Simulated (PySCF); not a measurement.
Vertical excitations of a molecule C3H6N2Si from TDDFT-PBE/def2-SVPD in PySCF, as energy in eV (oscillator strength): 2.14 (0.002), 3.85 (0.000), 4.50 (0.028), 4.97 (0.003), 5.10 (0.024), 5.24 (0.005), 5.54 (0.030), 5.91 (0.023), 6.02 (0.052), 6.10 (0.023). Lowest triplet (TDA): 1.68 eV. The structure is a stationary point at B3LYP-D3(BJ)/def2-SVP. One conformer was computed; it need not be the lowest.

Question: Which molecule gave these data?
A. C[SiH]1N=CC=N1
B. N#CC/N=C/[SiH3]
C. N[Si@H]1C=CN=C1
D. C1=NC[SiH2]N=C1

Answer: D, C1=NC[SiH2]N=C1
